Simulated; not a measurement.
The numbers below are computed, except where a source is named.
All-electron atom: neutral roentgenium in [Rn] 5f14 6d10 7s1 (a chosen configuration; the ground configuration is not known).

Code: a radial shooting solver on a logarithmic mesh with Libxc functionals. Model: Dirac Kohn-Sham, BLYP, spin-unpolarised, spherical densities, finite nucleus; Fermi nuclear charge, rms radius 6.05 fm (estimated from 0.836 A^(1/3) + 0.57 fm).

Energy parts (hartree):
part                        energy
total                  -46199.1500
kinetic                 65262.5904
electron-nucleus      -127317.4363
Hartree                 16547.8183
exchange-correlation     -692.1223

Orbitals (lengths in bohr, moments of r in powers of bohr; r(90%) holds 90 % of the orbital's charge):
orbital  occ.  eigenvalue (hartree)       <r>   <1/r>  r(90%)  small-component weight
1s1/2       2             -6862.016  0.009997   181.6  0.0190                2.01e-01
2s1/2       2             -1387.580   0.04099   48.51  0.0662                4.95e-02
2p1/2       2             -1352.335   0.03187   49.16  0.0559                5.02e-02
2p3/2       4             -973.7789   0.04508   28.44  0.0735                3.81e-02
3s1/2       2             -370.4369    0.1085   17.03   0.162                1.74e-02
3p1/2       2             -352.9742    0.1003   17.09   0.154                1.75e-02
3p3/2       4             -261.6832    0.1239   11.58   0.186                1.39e-02
3d3/2       4             -234.0169    0.1056   11.48   0.165                1.38e-02
3d5/2       6             -218.2308    0.1120   10.64   0.173                1.30e-02
4s1/2       2             -104.9287    0.2330   7.246   0.334                6.76e-03
4p1/2       2             -96.36278    0.2284   7.177   0.332                6.69e-03
4p3/2       4             -70.46794    0.2715   5.302   0.391                5.30e-03
4d3/2       4             -57.06034    0.2630   5.135   0.388                5.07e-03
4d5/2       6             -52.83579    0.2746   4.836   0.404                4.78e-03
4f5/2       6             -35.22690    0.2540   4.622   0.387                4.43e-03
4f7/2       8             -33.98936    0.2593   4.510   0.394                4.31e-03
5s1/2       2             -26.71360    0.4621   3.342   0.651                2.54e-03
5p1/2       2             -22.89959    0.4698   3.242   0.666                2.44e-03
5p3/2       4             -15.54858    0.5552   2.514   0.786                1.87e-03
5d3/2       4              -9.97466    0.5888   2.309   0.849                1.63e-03
5d5/2       6              -8.92836    0.6147   2.186   0.886                1.52e-03
5f5/2       6              -2.40045    0.7234   1.801    1.09                1.08e-03
5f7/2       8              -2.18637    0.7413   1.753    1.12                1.04e-03
6s1/2       2              -4.58187    0.9543   1.470    1.34                7.35e-04
6p1/2       2              -3.23487     1.023   1.356    1.45                6.40e-04
6p3/2       4              -1.76559     1.266   1.037    1.82                4.22e-04
6d3/2       4              -0.29584     1.764  0.7428    2.71                2.18e-04
6d5/2       6              -0.19585     1.953  0.6726    3.06                1.80e-04
7s1/2       1              -0.30582     2.591  0.4954    3.84                9.39e-05
7p1/2       0              -0.08697     3.597  0.3576    5.62                4.52e-05

The highest occupied level is 6d5/2 at -5.329 eV. The electron density at the nucleus is 3.199e+07 e/bohr^3.

Time and hardware: the calculation behind this took 0.25 s (wall time) on one thread (processor not recorded).
